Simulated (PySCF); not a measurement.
# Bonding in `[SiH3][GeH2][GeH3]`

Ge2H8Si.
SMILES with atom numbers: `[SiH3:1][GeH2:2][GeH3:3]` (hydrogens: H4, H5, H6 on Si1; H7, H8 on Ge2; H9, H10, H11 on Ge3)

Structure used (PBE0-D3(BJ)/def2-SVP), in Å, numbered top down from 1:
```xyz
11
Ge2H8Si angstrom
Si     1.8624    0.7490    0.0007
Ge     0.2182   -0.9696   -0.1079
Ge    -2.0069   -0.0252    0.0697
H      3.2404    0.1895   -0.1504
H      1.6219    1.7426   -1.0903
H      1.7682    1.4522    1.3168
H      0.4431   -1.9852    1.0305
H      0.3462   -1.7214   -1.4488
H     -2.2574    0.9463   -1.0988
H     -2.1434    0.7542    1.3911
H     -3.0819   -1.1271    0.0354
```

Bond orders from the PBE0/pcSseg-1 density (PySCF). Isolated species at its PBE0-D3(BJ)/def2-SVP geometry, gas phase. The calculation is non-relativistic, for germanium too.

(1) Where do the orders between heavy atoms depart from those drawn in the SMILES?

(2) Give the Mayer order of every bond between heavy atoms, beside its length.

(3) And the bonds to hydrogen?

(4) Sum the orders of all bonds at each heavy atom with more than one neighbour and set the sums beside the valence in the SMILES.

## Answers

(1) The largest departure is 0.113, at Si1–Ge2 (drawn single, 0.887).

(2) 
```tsv
bond	drawn as	length (Å)	Mayer order
Si1–Ge2	single	2.381	0.887
Ge2–Ge3	single	2.424	0.911
```

(3) H–Si: 0.93 to 0.94 (3 bonds); Ge–H: 0.94 to 0.95 (5 bonds).

(4) Si1 3.689 (drawn 4), Ge2 3.683 (drawn 4), Ge3 3.749 (drawn 4). Orders between atoms that aren't bonded are not in these sums.

The Mayer order sums products of elements of PS (density times overlap matrix) between the two atoms' basis functions, so it depends on the basis set.

The PBE0/pcSseg-1 NMR shielding run behind this (11 atoms in its input) took 16 s of wall time on one thread (processor not recorded).
